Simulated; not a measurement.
Nudged elastic band run: C₂H₈ClIn

input.yaml

```yaml
crystal:
  periodic: [false, false, false]
  atoms:
    - { symbol: In, position_ang: [0.235673, 0.116851, 0.409547] }
    - { symbol: C, position_ang: [-0.022153, 0.455172, 2.516267] }
    - { symbol: H, position_ang: [-0.930377, -0.049882, 2.849408] }
    - { symbol: H, position_ang: [0.833177, 0.088684, 3.087466] }
    - { symbol: H, position_ang: [-0.13237, 1.52729, 2.698442] }
    - { symbol: C, position_ang: [1.867588, -0.056311, -0.978868] }
    - { symbol: H, position_ang: [1.873581, -1.070059, -1.386658] }
    - { symbol: H, position_ang: [1.716333, 0.644348, -1.802609] }
    - { symbol: H, position_ang: [2.828344, 0.144913, -0.502271] }
    - { symbol: Cl, position_ang: [-1.866287, -0.05376, -0.720803] }
    - { symbol: H, position_ang: [-0.55365, -2.520591, 0.445253] }
    - { symbol: H, position_ang: [0.079141, -2.694055, 0.818626] }
basis:
  gaussian: { orbitals: def2-SVP }
hamiltonian:
  xc: { name: BHLYP }
  dispersion: d4
neb:
  order_check: false
  images: 7
  f_tol: 0.05
  max_iterations: 60
  spring: { min: 2.0, max: 10.0 }
  final_atoms:
    - { symbol: In, position_ang: [-0.16674719, -0.8904145, -0.58139968] }
    - { symbol: C, position_ang: [0.10588291, -0.17196598, 2.57142308] }
    - { symbol: H, position_ang: [-0.19920585, -0.10624728, 3.6168755] }
    - { symbol: H, position_ang: [1.13452913, 0.17700738, 2.46943215] }
    - { symbol: H, position_ang: [-0.56333115, 0.45114112, 1.97377733] }
    - { symbol: C, position_ang: [1.81450804, -0.13372184, -0.91575572] }
    - { symbol: H, position_ang: [2.56904251, -0.91517255, -0.80896287] }
    - { symbol: H, position_ang: [1.8698165, 0.28675179, -1.92292137] }
    - { symbol: H, position_ang: [2.01294556, 0.66563255, -0.19818875] }
    - { symbol: Cl, position_ang: [-1.81908453, 0.82233354, -0.7196347] }
    - { symbol: H, position_ang: [-0.86720377, -2.43161549, -0.31844619] }
    - { symbol: H, position_ang: [0.03784784, -1.22112875, 2.26760122] }
  initial_path:
    images:
      - { positions_ang: [[0.235673, 0.116851, 0.409547], [-0.022153, 0.455172, 2.516267], [-0.930377, -0.049882, 2.849408], [0.833177, 0.088684, 3.087466], [-0.13237, 1.52729, 2.698442], [1.867588, -0.056311, -0.978868], [1.873581, -1.070059, -1.386658], [1.716333, 0.644348, -1.802609], [2.828344, 0.144913, -0.502271], [-1.866287, -0.05376, -0.720803], [-0.55365, -2.520591, 0.445253], [0.079141, -2.694055, 0.818626]] }
      - { positions_ang: [[0.1762278, 0.07998911, 0.3042302], [-0.01828639, 0.35898939, 2.51626458], [-0.94863325, -0.09617168, 2.86142049], [0.81693739, -0.08762124, 3.0445781], [-0.04599945, 1.42229032, 2.73533427], [1.87260138, -0.05540816, -1.00872251], [1.96251972, -1.07780771, -1.34651919], [1.7240462, 0.58683091, -1.87580341], [2.78374474, 0.23801078, -0.5085567], [-1.92790571, -0.06614512, -0.84900557], [-0.47683845, -2.37850847, 0.51340589], [0.01058602, -2.39184814, 1.04717383]] }
      - { positions_ang: [[0.11678259, 0.04312723, 0.19891341], [-0.01441977, 0.26280679, 2.51626217], [-0.9668895, -0.14246136, 2.87343299], [0.80069779, -0.26392647, 3.0016902], [0.04037111, 1.31729064, 2.77222654], [1.87761475, -0.05450533, -1.03857703], [2.05145844, -1.08555642, -1.30638037], [1.73175939, 0.52931382, -1.94899781], [2.73914548, 0.33110857, -0.51484239], [-1.98952442, -0.07853024, -0.97720814], [-0.4000269, -2.23642595, 0.58155877], [-0.05796896, -2.08964128, 1.27572167]] }
      - { positions_ang: [[0.05733739, 0.00626534, 0.09359661], [-0.01055316, 0.16662418, 2.51625975], [-0.98514574, -0.18875104, 2.88544548], [0.78445818, -0.44023171, 2.95880231], [0.12674166, 1.21229096, 2.8091188], [1.88262813, -0.05360249, -1.06843154], [2.14039715, -1.09330513, -1.26624156], [1.73947259, 0.47179672, -2.02219222], [2.69454623, 0.42420635, -0.52112809], [-2.05114313, -0.09091535, -1.1054107], [-0.32321535, -2.09434342, 0.64971166], [-0.12652394, -1.78743442, 1.5042695]] }
      - { positions_ang: [[-0.00210781, -0.03059655, -0.01172019], [-0.00668654, 0.07044158, 2.51625733], [-1.00340199, -0.23504072, 2.89745798], [0.76821858, -0.61653695, 2.91591441], [0.21311222, 1.10729129, 2.84601107], [1.8876415, -0.05269966, -1.09828606], [2.22933587, -1.10105384, -1.22610275], [1.74718578, 0.41427963, -2.09538663], [2.64994697, 0.51730414, -0.52741378], [-2.11276184, -0.10330047, -1.23361327], [-0.2464038, -1.95226089, 0.71786455], [-0.19507892, -1.48522756, 1.73281733]] }
      - { positions_ang: [[-0.04326766, -0.24555104, -0.15414006], [0.02145582, 0.00983969, 2.53004877], [-0.80235296, -0.20284236, 3.07731236], [0.85979621, -0.41815087, 2.80429384], [0.01900137, 0.94325374, 2.62795264], [1.86935814, -0.0729552, -1.05265347], [2.31426253, -1.05458352, -1.12181778], [1.77784346, 0.38239767, -2.05227031], [2.49069662, 0.55438624, -0.44510752], [-2.03934251, 0.12810803, -1.10511863], [-0.40160379, -2.07209954, 0.45878686], [-0.13684723, -1.41920286, 1.8665133]] }
      - { positions_ang: [[-0.0844275, -0.46050553, -0.29655993], [0.04959818, -0.0507622, 2.54384021], [-0.60130392, -0.170644, 3.25716674], [0.95137385, -0.21976479, 2.69267328], [-0.17510947, 0.7792162, 2.4098942], [1.85107477, -0.09321075, -1.00702089], [2.39918919, -1.00811319, -1.01753281], [1.80850114, 0.35051571, -2.009154], [2.33144626, 0.59146835, -0.36280126], [-1.96592318, 0.35951654, -0.97662399], [-0.55680379, -2.19193819, 0.19970918], [-0.07861554, -1.35317815, 2.00020928]] }
      - { positions_ang: [[-0.12558734, -0.67546001, -0.43897981], [0.07774055, -0.11136409, 2.55763164], [-0.40025488, -0.13844564, 3.43702112], [1.04295149, -0.0213787, 2.58105271], [-0.36922031, 0.61517866, 2.19183577], [1.83279141, -0.11346629, -0.9613883], [2.48411585, -0.96164287, -0.91324784], [1.83915882, 0.31863375, -1.96603768], [2.17219591, 0.62855045, -0.28049501], [-1.89250386, 0.59092504, -0.84812934], [-0.71200378, -2.31177684, -0.05936851], [-0.02038385, -1.28715345, 2.13390525]] }
      - { positions_ang: [[-0.16674719, -0.8904145, -0.58139968], [0.10588291, -0.17196598, 2.57142308], [-0.19920585, -0.10624728, 3.6168755], [1.13452913, 0.17700738, 2.46943215], [-0.56333115, 0.45114112, 1.97377733], [1.81450804, -0.13372184, -0.91575572], [2.56904251, -0.91517255, -0.80896287], [1.8698165, 0.28675179, -1.92292137], [2.01294556, 0.66563255, -0.19818875], [-1.81908453, 0.82233354, -0.7196347], [-0.86720377, -2.43161549, -0.31844619], [0.03784784, -1.22112875, 2.26760122]] }
```

Launched with:

```bash
$ dft run input.yaml --threads 4 --pin off --max-ram 5120MiB --backend cpu --events-out ev --progress --plain --runs-dir out
```

Output, in part (warnings, iteration lines, the closing report on the highest movable image, with atoms numbered from 0):

```
NEB end point (image 0): max|allowed force component| = 1.843e-2 eV/Å (the criterion of neb.relax_end_points is 1.000e-2)
NEB end point (image 8): max|allowed force component| = 1.717e-2 eV/Å (the criterion of neb.relax_end_points is 1.000e-2)
NEB iter   1: max|band force component| = 1.583e1 eV/Å  barrier→ = 4.6612 eV  barrier← = 5.2803 eV  Δτ_max = 0.2000 Å  (230 SCF iters)
NEB iter   2: max|band force component| = 4.312e0 eV/Å  barrier→ = 2.2219 eV  barrier← = 2.8410 eV  Δτ_max = 0.2000 Å  (210 SCF iters)
NEB iter   3: max|band force component| = 1.252e0 eV/Å  barrier→ = 1.9770 eV  barrier← = 2.5961 eV  Δτ_max = 0.1993 Å  (203 SCF iters)
NEB iter   4: max|band force component| = 8.251e-1 eV/Å  barrier→ = 2.0081 eV  barrier← = 2.6273 eV  Δτ_max = 0.1035 Å  (198 SCF iters)
NEB iter   5: max|band force component| = 5.082e-1 eV/Å  barrier→ = 1.9597 eV  barrier← = 2.5788 eV  Δτ_max = 0.1083 Å  (210 SCF iters)
NEB iter   6: max|band force component| = 6.759e-1 eV/Å  barrier→ = 1.9448 eV  barrier← = 2.5639 eV  CI = image 4  Δτ_max = 0.1545 Å  (213 SCF iters)
NEB iter   7: max|band force component| = 4.099e-1 eV/Å  barrier→ = 1.9768 eV  barrier← = 2.5960 eV  CI = image 4  Δτ_max = 0.1022 Å  (212 SCF iters)
NEB iter   8: max|band force component| = 1.540e-1 eV/Å  barrier→ = 1.9758 eV  barrier← = 2.5949 eV  CI = image 4  Δτ_max = 0.0357 Å  (208 SCF iters)
NEB iter   9: max|band force component| = 1.186e-1 eV/Å  barrier→ = 1.9746 eV  barrier← = 2.5937 eV  CI = image 4  Δτ_max = 0.0666 Å  (209 SCF iters)
NEB iter  10: max|band force component| = 1.111e-1 eV/Å  barrier→ = 1.9726 eV  barrier← = 2.5917 eV  CI = image 4  Δτ_max = 0.0735 Å  (209 SCF iters)
NEB iter  11: max|band force component| = 1.516e-1 eV/Å  barrier→ = 1.9697 eV  barrier← = 2.5889 eV  CI = image 4  Δτ_max = 0.0368 Å  (208 SCF iters)
NEB iter  12: max|band force component| = 1.260e-1 eV/Å  barrier→ = 1.9682 eV  barrier← = 2.5873 eV  CI = image 4  Δτ_max = 0.0367 Å  (208 SCF iters)
NEB iter  13: max|band force component| = 7.035e-2 eV/Å  barrier→ = 1.9667 eV  barrier← = 2.5858 eV  CI = image 4  Δτ_max = 0.0367 Å  (208 SCF iters)
NEB iter  14: max|band force component| = 4.379e-2 eV/Å  barrier→ = 1.9651 eV  barrier← = 2.5842 eV  CI = image 4  Δτ_max = 0.0528 Å  (209 SCF iters)
NEB iter  15: max|band force component| = 5.739e-1 eV/Å  barrier→ = 1.9629 eV  barrier← = 2.5820 eV  CI = image 4  Δτ_max = 0.0735 Å  (30 SCF iters)
NEB iter  16: max|band force component| = 4.926e-1 eV/Å  barrier→ = 1.9607 eV  barrier← = 2.5798 eV  CI = image 4  Δτ_max = 0.1081 Å  (205 SCF iters)
NEB iter  17: max|band force component| = 1.459e-1 eV/Å  barrier→ = 1.9590 eV  barrier← = 2.5781 eV  CI = image 4  Δτ_max = 0.0474 Å  (208 SCF iters)
NEB iter  18: max|band force component| = 9.261e-2 eV/Å  barrier→ = 1.9576 eV  barrier← = 2.5767 eV  CI = image 4  Δτ_max = 0.0379 Å  (210 SCF iters)
NEB iter  19: max|band force component| = 7.137e-2 eV/Å  barrier→ = 1.9565 eV  barrier← = 2.5756 eV  CI = image 4  Δτ_max = 0.0300 Å  (211 SCF iters)
NEB iter  20: max|band force component| = 4.884e-2 eV/Å  barrier→ = 1.9557 eV  barrier← = 2.5748 eV  CI = image 4  Δτ_max = 0.0269 Å  (211 SCF iters)
NEB iter  21: max|band force component| = 3.645e-1 eV/Å  barrier→ = 1.9549 eV  barrier← = 2.5740 eV  CI = image 4  Δτ_max = 0.0529 Å  (31 SCF iters)
NEB iter  22: max|band force component| = 5.036e-2 eV/Å  barrier→ = 1.9543 eV  barrier← = 2.5734 eV  CI = image 4  Δτ_max = 0.0305 Å  (211 SCF iters)
NEB iter  23: max|band force component| = 6.194e-2 eV/Å  barrier→ = 1.9537 eV  barrier← = 2.5728 eV  CI = image 4  Δτ_max = 0.0153 Å  (213 SCF iters)
NEB iter  24: max|band force component| = 5.923e-2 eV/Å  barrier→ = 1.9534 eV  barrier← = 2.5725 eV  CI = image 4  Δτ_max = 0.0153 Å  (156 SCF iters)
NEB iter  25: max|band force component| = 4.312e-2 eV/Å  barrier→ = 1.9532 eV  barrier← = 2.5723 eV  CI = image 4  Δτ_max = 0.0152 Å  (156 SCF iters)
NEB iter  26: max|band force component| = 2.161e-1 eV/Å  barrier→ = 1.9529 eV  barrier← = 2.5720 eV  CI = image 4  Δτ_max = 0.0309 Å  (22 SCF iters)
NEB iter  27: max|band force component| = 2.133e-1 eV/Å  barrier→ = 1.9525 eV  barrier← = 2.5717 eV  CI = image 4  Δτ_max = 0.0625 Å  (214 SCF iters)
NEB iter  28: max|band force component| = 7.630e-2 eV/Å  barrier→ = 1.9519 eV  barrier← = 2.5710 eV  CI = image 4  Δτ_max = 0.1270 Å  (211 SCF iters)
NEB iter  29: max|band force component| = 1.435e-1 eV/Å  barrier→ = 1.9514 eV  barrier← = 2.5705 eV  CI = image 4  Δτ_max = 0.0625 Å  (210 SCF iters)
NEB iter  30: max|band force component| = 6.600e-2 eV/Å  barrier→ = 1.9510 eV  barrier← = 2.5701 eV  CI = image 4  Δτ_max = 0.0601 Å  (211 SCF iters)
NEB iter  31: max|band force component| = 2.630e-2 eV/Å  barrier→ = 1.9508 eV  barrier← = 2.5699 eV  CI = image 4  Δτ_max = 0.0000 Å  (397 SCF iters)
Total energy: -19890.66791947 eV, -730.9685636614 hartree
Atom 0 at     0.022728    -0.234140    -0.040056 Å, force     0.004658     0.000488    -0.000371 eV/Å
Atom 1 at    -0.006213    -0.139761     2.356352 Å, force    -0.000628    -0.001604    -0.000169 eV/Å
Atom 2 at    -0.414245    -0.857370     3.079063 Å, force     0.000067     0.000120     0.000064 eV/Å
Atom 3 at     1.035898     0.043332     2.630589 Å, force    -0.000125     0.000079    -0.000061 eV/Å
Atom 4 at    -0.596744     0.774023     2.466853 Å, force     0.000389     0.000239     0.000455 eV/Å
Atom 5 at     1.937121    -0.150908    -0.989393 Å, force    -0.011839    -0.000544     0.006603 eV/Å
Atom 6 at     2.594371    -0.901763    -0.549854 Å, force     0.003101     0.002397    -0.001167 eV/Å
Atom 7 at     1.820593    -0.342602    -2.056237 Å, force     0.003151    -0.001475    -0.000090 eV/Å
Atom 8 at     2.364634     0.841902    -0.843812 Å, force     0.001701    -0.000733    -0.003497 eV/Å
Atom 9 at    -1.973502     0.808423    -0.730162 Å, force     0.000107     0.000112     0.000387 eV/Å
Atom 10 at    -0.512518    -1.999181     0.656524 Å, force    -0.000935     0.000272    -0.000870 eV/Å
Atom 11 at    -0.343124    -1.309357     1.453932 Å, force     0.000353     0.000649    -0.001283 eV/Å
Dipole moment:     0.636283    -0.141902     0.182377 e Å
```

The run converged. The band force fell under the threshold earlier too, but the program's further tests of the path sent the band on. Another band between the same ends (7 images) ends at a top of the same energy, where a vibrational analysis finds 1 clearly imaginary mode. The orbitals stay closed-shell, which can raise the energy where a bond breaks towards radicals; this wasn't checked here.

Final band (atoms are numbered from 1 in the order of the input):

```json
{"image": "0", "path coordinate (Å)": "0.00", "energy (kcal/mol)": "0.0", "In1–C2 (Å)": "2.15", "H11–H12 (Å)": "0.75", "In1–H11 (Å)": "2.75"}
{"image": "1", "path coordinate (Å)": "1.96", "energy (kcal/mol)": "0.2", "In1–C2 (Å)": "2.15", "H11–H12 (Å)": "0.75", "In1–H11 (Å)": "2.77"}
{"image": "2", "path coordinate (Å)": "3.17", "energy (kcal/mol)": "7.2", "In1–C2 (Å)": "2.17", "H11–H12 (Å)": "0.75", "In1–H11 (Å)": "2.50"}
{"image": "3", "path coordinate (Å)": "3.76", "energy (kcal/mol)": "26.9", "In1–C2 (Å)": "2.27", "H11–H12 (Å)": "0.81", "In1–H11 (Å)": "2.16"}
{"image": "4", "path coordinate (Å)": "4.16", "energy (kcal/mol)": "45.0", "In1–C2 (Å)": "2.40", "H11–H12 (Å)": "1.07", "In1–H11 (Å)": "1.97"}
{"image": "5", "path coordinate (Å)": "4.42", "energy (kcal/mol)": "31.9", "In1–C2 (Å)": "2.48", "H11–H12 (Å)": "1.33", "In1–H11 (Å)": "1.88"}
{"image": "6", "path coordinate (Å)": "4.77", "energy (kcal/mol)": "6.4", "In1–C2 (Å)": "2.69", "H11–H12 (Å)": "1.64", "In1–H11 (Å)": "1.77"}
{"image": "7", "path coordinate (Å)": "5.62", "energy (kcal/mol)": "-11.8", "In1–C2 (Å)": "3.12", "H11–H12 (Å)": "2.28", "In1–H11 (Å)": "1.72"}
{"image": "8", "path coordinate (Å)": "6.96", "energy (kcal/mol)": "-14.3", "In1–C2 (Å)": "3.25", "H11–H12 (Å)": "3.00", "In1–H11 (Å)": "1.71"}
```

Time of the run: 6.5 min on 4 threads of Arm Neoverse V1, with other jobs on the host, peak memory 0.28 GiB.
